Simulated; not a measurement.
Cm III, 94 electrons, occupied as [Rn] 5f8.

All-electron calculation, Dirac Kohn-Sham, exchange-only PBE, spin-unpolarised, spherical densities, finite nucleus; open shells are shared between the two j in proportion to 2j + 1; Fermi nuclear charge, rms radius 5.8153 fm. Program: a radial shooting solver on a logarithmic mesh with Libxc functionals.

Energy parts (eV):
total: -852608.70
kinetic: 1068273.78
electron-nucleus: -2221843.45
Hartree: 314893.05
exchange: -13932.08

Orbitals (lengths in bohr, moments of r in powers of bohr; r(90%) holds 90 % of the orbital's charge):
| orbital | occ. | eigenvalue (eV) | r(90%) |
|---|---|---|---|
| 1s1/2 | 2 | -128371.7 | 0.0238 |
| 2s1/2 | 2 | -24380.94 | 0.0840 |
| 2p1/2 | 2 | -23575.57 | 0.0724 |
| 2p3/2 | 4 | -18836.31 | 0.0868 |
| 3s1/2 | 2 | -6246.610 | 0.204 |
| 3p1/2 | 2 | -5872.493 | 0.196 |
| 3p3/2 | 4 | -4768.352 | 0.223 |
| 3d3/2 | 4 | -4173.235 | 0.199 |
| 3d5/2 | 6 | -3954.719 | 0.206 |
| 4s1/2 | 2 | -1638.766 | 0.428 |
| 4p1/2 | 2 | -1466.555 | 0.429 |
| 4p3/2 | 4 | -1172.526 | 0.482 |
| 4d3/2 | 4 | -898.0743 | 0.486 |
| 4d5/2 | 6 | -844.7896 | 0.502 |
| 4f5/2 | 6 | -483.3662 | 0.501 |
| 4f7/2 | 8 | -468.9803 | 0.509 |
| 5s1/2 | 2 | -379.0835 | 0.867 |
| 5p1/2 | 2 | -309.7994 | 0.904 |
| 5p3/2 | 4 | -236.6284 | 1.02 |
| 5d3/2 | 4 | -134.7930 | 1.15 |
| 5d5/2 | 6 | -123.8981 | 1.19 |
| 6s1/2 | 2 | -64.8748 | 1.94 |
| 6p1/2 | 2 | -44.7023 | 2.20 |
| 6p3/2 | 4 | -33.3397 | 2.59 |
| 5f5/2 | 3.42857 | -16.2821 | 2.06 |
| 5f7/2 | 4.57143 | -14.9721 | 2.15 |

The highest occupied level is 5f7/2 at -14.972 eV. The electron density at the nucleus is 8.671e+06 e/bohr^3.

Cost: the run behind this took 0.25 s on one thread (processor not recorded).
